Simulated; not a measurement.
Basis sets compared for [Os(CN)6]4- (OsC6N6⁴⁻). The state is a singlet with charge -4. Geometry PBE-D4/def2-SVP. The program on 6 threads of Intel Xeon on a shared host; times are rough, and most runs start from earlier orbitals.

```xyz
13

Os    0.0000    0.0000    0.0000
C    -0.6884   -1.7388   -0.9543
N    -1.0808   -2.7302   -1.4985
C     0.6883    1.7388    0.9543
N     1.0809    2.7302    1.4984
C    -1.0600    1.1762   -1.3787
N    -1.6643    1.8470   -2.1648
C     1.0599   -1.1763    1.3787
N     1.6644   -1.8469    2.1648
C     1.6764    0.0298   -1.2635
N     2.6324    0.0469   -1.9839
C    -1.6765   -0.0298    1.2635
N    -2.6323   -0.0467    1.9840
```

In the def2 sets Os takes a core potential; there is no spin–orbit coupling. A multiply charged anion in the gas phase is held together partly by the finite basis. At PBE-D4/def2-SVPD, PBE-D4/def2-TZVPD, PBE0-D4/def2-SVPD, PBE0-D4/def2-TZVPD the highest occupied level of the charge -4 singlet lies above zero (up to 9.60 eV). The electron is either unbound and held by the finite basis, or the level is raised by self-interaction error. A triplet lies near this restricted singlet, and broken spin symmetry wasn't tried. At PBE0-D4/def2-TZVPD a triplet of charge -4 lies 2.36 eV below the restricted singlet, each at its own geometry.

| level | functions | energy (Eh) | HOMO (eV) | LUMO (eV) | wall time |
| --- | --- | --- | --- | --- | --- |
| PBE-D4/def2-SVPD | 275 | -646.5628 | 9.60 | 13.79 | 3.8 s |
| PBE0-D4/def2-SVPD | 275 | -646.4658 | 8.56 | 14.42 | 7 s |

Problem. Estimate the rows for PBE-D4/def2-TZVPD, PBE0-D4/def2-TZVPD.

Solution. 
| level | functions | energy (Eh) | HOMO (eV) | LUMO (eV) | wall time |
| --- | --- | --- | --- | --- | --- |
| PBE-D4/def2-TZVPD | 487 | -647.1987 | 9.32 | 10.18 | 8.5 s |
| PBE0-D4/def2-TZVPD | 487 | -647.1025 | 8.36 | 10.50 | 16 s |
